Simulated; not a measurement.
Consider the redistribution: `[OH][Al]([Cl])[Br]` + `C[SiH](N)N` → `[NH2][Al]([OH])[Br]` + `C[SiH](N)Cl`.

Calculated with an electronic-structure code (gas phase, PBE0-D4/def2-TZVP geometries, no zero-point term in ΔE). CBS: MP2 limit from def2 TZ/QZ plus the TZ coupled-cluster correction, frozen cores. DFT in def2-TZVPP. B3LYP here is the variant with VWN-RPA as its local correlation; programs differ in this. For Br outer-core shells are correlated without core-valence functions, which leaves a few kJ/mol of doubt a bond. Scalar relativity is left out up to krypton. Each species was taken in one conformer, which may not be the lowest.

`[OH][Al]([Cl])[Br]`:

Z-matrix (Å, degrees):
```
Al
O 1 1.678
Br 1 2.238 2 121.5
Cl 1 2.071 2 118.4 3 180.0
H 2 0.956 1 122.9 3 0.0
```

`C[SiH](N)N`:

Cartesian coordinates in Å:
```
C -0.556 0.172 1.469
Si -0.267 0.053 -0.373
N 0.205 -1.471 -0.998
N 1.011 1.146 -0.718
H 0.348 -0.086 2.027
H -1.351 -0.512 1.775
H -0.859 1.182 1.761
H -1.569 0.317 -1.061
H 1.058 -1.921 -0.710
H -0.482 -2.131 -1.320
H 1.113 1.998 -0.192
H 1.348 1.252 -1.661
```

`[NH2][Al]([OH])[Br]`:

```xyz
7

N    -1.158    0.122    0.422
Al    0.549   -0.173    0.136
O     1.337    0.146   -1.320
Br    1.781   -1.030    1.805
H    -1.811    0.500   -0.243
H    -1.615   -0.074    1.298
H     0.917    0.508   -2.098
```

`C[SiH](N)Cl`:

Z-matrix (Å, degrees):
```
C
Si 1 1.853
H 1 1.092 2 110.6
H 1 1.092 2 110.4 3 120.5
H 1 1.093 2 110.6 3 -119.3
N 2 1.706 1 110.0 3 179.0
Cl 2 2.081 1 106.9 3 55.1
H 2 1.480 1 113.9 3 -60.4
H 6 1.008 2 119.7 1 169.1
H 6 1.008 2 120.0 1 -47.8
```

| level | ΔE (kcal/mol) | difference from CCSD(T)/CBS |
| --- | --- | --- |
| LDA (SPW92) | 2.8 | -0.7 |
| PBE-D4 | 2.6 | -0.9 |
| revPBE-D4 | 2.9 | -0.6 |
| r2SCAN-D4 | 3.2 | -0.3 |
| B3LYP-D4 | 3.0 | -0.5 |
| ωB97X-V | 3.1 | -0.4 |
| HF/def2-SVP | 4.1 | 0.6 |
| CCSD/def2-SVP | 3.7 | 0.2 |
| CCSD(T)/def2-TZVPP | 3.5 | 0.0 |
| SCS-MP2/def2-QZVPP | 3.3 | -0.2 |
| CCSD(T)/CBS | 3.5 | 0 |

Problem. What do rigid-rotor, harmonic-oscillator terms from PBE0-D4/def2-TZVP frequencies (298.15 K, 1 bar) make of the CCSD(T)/CBS value? (Estimate.)

Solution. The calculation gave: ΔZPE = -0.2 kcal/mol, ΔH = +3.4 kcal/mol, ΔS = 1 J/(mol·K), ΔG = +3.3 kcal/mol.

Largest T1 diagnostic among the species: 0.009.

In def2-TZVPP, CCSD(T) changes the Hartree–Fock value by −0.9 kcal/mol (the triples alone add −0.1 kcal/mol) and MP2 changes it by −1.1 kcal/mol. Leaving LDA and LC-ωPBE aside and taking each functional with its dispersion term where it has one, the values, not all of them listed here, spread over 1.2 kcal/mol, from BLYP-D4 to B97M-V.

CCSD(T)/CBS has its own doubt, a few kJ/mol and more with outer-core shells, so smaller differences from it don't rank the levels.

Wall times of runs on species here (5 to 12 atoms): revPBE-D4/def2-TZVPP single point (4 runs), 1.7 to 3.7 s each on 2 to 4 threads; PBE-D4/def2-TZVPP single point (4 runs), 2.1 to 4.4 s each on 2 to 4 threads; r2SCAN-D4/def2-TZVPP single point (4 runs), 3.7 to 10 s each on 2 to 4 threads; wB97X-V/def2-TZVPP single point (4 runs), 6.5 to 15 s each on 2 to 4 threads; PBE0-D4/def2-TZVP relaxation (4 runs), 21 to 52 s each on 2 to 4 threads, plus one NVIDIA H100 GPU for one of the runs; PBE0-D4/def2-TZVP vibrational analysis (4 runs), 95 s to 2.7 min each on 2 to 4 threads, plus one NVIDIA H100 GPU for one of the runs. They ran on AMD EPYC 7R13 or Arm Neoverse V2 (where recorded). Some hosts and some GPUs were shared, and the program was a development build.
